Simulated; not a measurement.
Results of a calculation; reference values are marked as such.
Problem. The table gives one normalised radial function P(r) = r R(r) of U70+ in [Ar] 3d4 (r in bohr). Code: a radial shooting solver on a logarithmic mesh with Libxc functionals. Model: scalar-relativistic Kohn-Sham, SCAN, spin-polarised, spherical densities, finite nucleus; open shells are filled with parallel spins first (spin-orbit coupling, left out, can overturn this in heavy ions); meta-GGA in the generalised Kohn-Sham scheme; Fermi nuclear charge, rms radius 5.8571 fm.

r,P
0.00116,0.6475
0.00144,0.7359
0.001787,0.8291
0.0022,0.9203
0.002731,1.0116
0.003389,1.0915
0.004207,1.1492
0.005221,1.1698
0.006428,1.1375
0.007978,1.0288
0.009901,0.8222
0.01229,0.5008
0.01525,0.0610
0.01893,-0.4751
0.0233,-1.0245
0.02892,-1.5229
0.0359,-1.7926
0.04455,-1.6646
0.05529,-1.0248
0.06862,0.0923
0.08449,1.3832
0.1049,2.5233
0.1301,3.0271
0.1615,2.7259
0.2005,1.8691
0.2488,0.9519
0.3063,0.3584
0.3802,0.0867
0.4718,0.0127

Which n and l does it have? It may be an empty orbital.

Solution. n = 3, l = 0: the number of nodes gives n - l - 1 = 2, the rise at small r (about r^(l+1), flatter next to the nucleus through relativity) gives l, and the extent must fit the shell. The curve is that of 3s down; the table hardly tells the two spins apart. 3s down: eigenvalue -10273.8 eV, 2 radial nodes at r = 0.0157, 0.0676 bohr, <r> = 0.142 bohr, 90 % of the charge inside 0.207 bohr.

Cost: the run behind this took 0.16 s of wall time on one thread (processor not recorded).
